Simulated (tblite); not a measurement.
Species: C₆H₁₀FO (doublet state).
Numbering: `[CH2:1][C:2](=[O:3])[C@:4]([CH3:5])([F:6])[CH2:7][CH3:8]` (hydrogens: H9, H10 on C1; H11, H12, H13 on C5; H14, H15 on C7; H16, H17, H18 on C8)
Bond orders are those of one Lewis drawing.

Computed with GFN2-xTB (tblite), gas phase: L-BFGS steps from a force-field or distance-geometry start until the largest atomic force falls under 0.01 eV/Å.

Step 3: E = -725.6391 eV
```
atom  x, y, z in Å  |  force x, y, z in eV/Å
C1     -1.6256   -1.5323    0.8936    0.034   0.056  -0.082
C2     -1.0368   -0.2496    0.8281    0.188   0.087  -0.177
O3     -1.1325    0.5568    1.7541    0.061   0.167   0.007
C4     -0.2639    0.1689   -0.4496    0.017  -0.093  -0.031
C5     -1.0509    1.2607   -1.1846    0.049  -0.115   0.089
F6     -0.1856   -0.9205   -1.3225   -0.053   0.005   0.150
C7      1.1773    0.6121   -0.1353   -0.088  -0.008  -0.008
C8      2.0263   -0.4984    0.4749   -0.025  -0.003  -0.006
H9     -1.5385   -2.2416    0.0941    0.023  -0.041  -0.068
H10    -2.1689   -1.7997    1.7847    0.041  -0.002  -0.038
H11    -0.5545    1.5022   -2.1215    0.061   0.016   0.035
H12    -2.0514    0.9048   -1.4152   -0.058  -0.032   0.027
H13    -1.1222    2.1480   -0.5660    0.011   0.022   0.053
H14     1.1435    1.4637    0.5438   -0.131  -0.015   0.050
H15     1.6441    0.9459   -1.0665   -0.081  -0.046  -0.003
H16     2.0669   -1.3603   -0.1854   -0.014  -0.010  -0.049
H17     3.0384   -0.1333    0.6293    0.011  -0.024   0.014
H18     1.6257   -0.8211    1.4324   -0.047   0.036   0.037
```

Step 4: E = -725.6435 eV
```
atom  x, y, z in Å  |  force x, y, z in eV/Å
C1     -1.6252   -1.5307    0.8904    0.094   0.124  -0.069
C2     -1.0323   -0.2497    0.8269    0.106   0.130  -0.110
O3     -1.1295    0.5611    1.7501    0.058   0.107   0.003
C4     -0.2642    0.1675   -0.4484    0.062  -0.059  -0.047
C5     -1.0507    1.2588   -1.1830    0.025  -0.057   0.052
F6     -0.1875   -0.9212   -1.3176   -0.036  -0.056   0.077
C7      1.1766    0.6115   -0.1345   -0.088   0.009  -0.018
C8      2.0260   -0.4992    0.4751   -0.042   0.014  -0.007
H9     -1.5381   -2.2409    0.0948    0.034  -0.080  -0.139
H10    -2.1649   -1.7985    1.7795   -0.024  -0.023   0.063
H11    -0.5525    1.5027   -2.1198    0.032  -0.006   0.066
H12    -2.0529    0.9037   -1.4140   -0.014  -0.019   0.030
H13    -1.1215    2.1475   -0.5648    0.007  -0.007   0.044
H14     1.1383    1.4632    0.5454   -0.107  -0.031   0.030
H15     1.6413    0.9444   -1.0673   -0.073  -0.035   0.015
H16     2.0665   -1.3602   -0.1871   -0.018  -0.008  -0.029
H17     3.0377   -0.1342    0.6295    0.021  -0.021   0.015
H18     1.6242   -0.8194    1.4332   -0.038   0.019   0.025
```

Step 5: E = -725.6489 eV
```
atom  x, y, z in Å  |  force x, y, z in eV/Å
C1     -1.6225   -1.5256    0.8842    0.099   0.087  -0.017
C2     -1.0240   -0.2467    0.8241   -0.032   0.097  -0.033
O3     -1.1236    0.5688    1.7432    0.052   0.074   0.044
C4     -0.2633    0.1646   -0.4476    0.077   0.017  -0.060
C5     -1.0503    1.2553   -1.1798   -0.011   0.029  -0.009
F6     -0.1910   -0.9240   -1.3092   -0.002  -0.147  -0.045
C7      1.1740    0.6109   -0.1336   -0.034   0.016  -0.020
C8      2.0246   -0.5001    0.4752   -0.044   0.026  -0.001
H9     -1.5368   -2.2414    0.0930    0.045  -0.044  -0.148
H10    -2.1595   -1.7972    1.7731   -0.042  -0.011   0.093
H11    -0.5488    1.5033   -2.1156   -0.008  -0.032   0.088
H12    -2.0549    0.9018   -1.4114    0.053  -0.001   0.034
H13    -1.1202    2.1462   -0.5622    0.003  -0.052   0.034
H14     1.1283    1.4616    0.5483   -0.069  -0.045   0.000
H15     1.6356    0.9414   -1.0682   -0.044  -0.002   0.025
H16     2.0654   -1.3601   -0.1899   -0.029   0.010   0.013
H17     3.0370   -0.1362    0.6302    0.007  -0.018   0.010
H18     1.6212   -0.8164    1.4348   -0.020  -0.004  -0.007
```

Step 6: E = -725.6514 eV
```
atom  x, y, z in Å  |  force x, y, z in eV/Å
C1     -1.6199   -1.5223    0.8808    0.067   0.027   0.014
C2     -1.0201   -0.2433    0.8222   -0.090   0.060   0.022
O3     -1.1196    0.5741    1.7402    0.048   0.039   0.033
C4     -0.2618    0.1635   -0.4482    0.037   0.020  -0.060
C5     -1.0502    1.2538   -1.1782   -0.010   0.040  -0.021
F6     -0.1928   -0.9279   -1.3056    0.015  -0.141  -0.078
C7      1.1722    0.6107   -0.1334    0.004   0.006  -0.017
C8      2.0232   -0.5002    0.4752   -0.027   0.023   0.003
H9     -1.5353   -2.2420    0.0899    0.047   0.023  -0.097
H10    -2.1570   -1.7964    1.7707   -0.016   0.010   0.053
H11    -0.5470    1.5031   -2.1121   -0.015  -0.026   0.059
H12    -2.0552    0.9008   -1.4095    0.061   0.000   0.030
H13    -1.1194    2.1447   -0.5602    0.001  -0.059   0.039
H14     1.1219    1.4600    0.5499   -0.049  -0.039  -0.009
H15     1.6319    0.9399   -1.0683   -0.013   0.025   0.014
H16     2.0644   -1.3598   -0.1912   -0.035   0.020   0.033
H17     3.0367   -0.1375    0.6306   -0.011  -0.016   0.006
H18     1.6193   -0.8149    1.4354   -0.014  -0.013  -0.022
```

Question: Estimate the geometry and energy of step 7. (The exact step hangs on the optimiser's Hessian estimate; all steps are aligned on step 6, rigid shifts and turns removed.)

Answer: E = -725.6534 eV, largest force 0.108 eV/Å
```
atom  x, y, z in Å  |  force x, y, z in eV/Å
C1     -1.6167   -1.5196    0.8783    0.021  -0.023   0.038
C2     -1.0184   -0.2391    0.8209   -0.093   0.011   0.039
O3     -1.1153    0.5793    1.7383    0.036   0.009   0.014
C4     -0.2602    0.1626   -0.4500   -0.020  -0.017  -0.040
C5     -1.0501    1.2530   -1.1771    0.007   0.015  -0.014
F6     -0.1940   -0.9336   -1.3039    0.023  -0.077  -0.067
C7      1.1708    0.6105   -0.1336    0.019  -0.010  -0.016
C8      2.0217   -0.4998    0.4752   -0.007   0.013   0.006
H9     -1.5332   -2.2416    0.0858    0.046   0.094  -0.028
H10    -2.1550   -1.7955    1.7695    0.019   0.025   0.000
H11    -0.5457    1.5026   -2.1082   -0.008  -0.004   0.001
H12    -2.0544    0.8998   -1.4073    0.040  -0.005   0.017
H13    -1.1188    2.1424   -0.5576    0.000  -0.048   0.049
H14     1.1156    1.4580    0.5510   -0.032  -0.024  -0.012
H15     1.6287    0.9392   -1.0682    0.021   0.050  -0.005
H16     2.0628   -1.3592   -0.1916   -0.037   0.019   0.039
H17     3.0361   -0.1390    0.6312   -0.022  -0.011   0.004
H18     1.6174   -0.8139    1.4356   -0.013  -0.017  -0.025
```

The energy changes by -0.0020 eV. The first-order estimate −F·Δx gives -0.0030 eV and the mean of the old and new forces, exact on a quadratic surface, -0.0020 eV. The step makes an angle of 55° with the force vector and moves no atom by more than 0.007 Å.

What follows is the cost of the whole relaxation. The run took 0.54 s on one thread of an Arm Neoverse V1, no GPU, shared host with 32 logical CPUs at a one-minute load of 27.
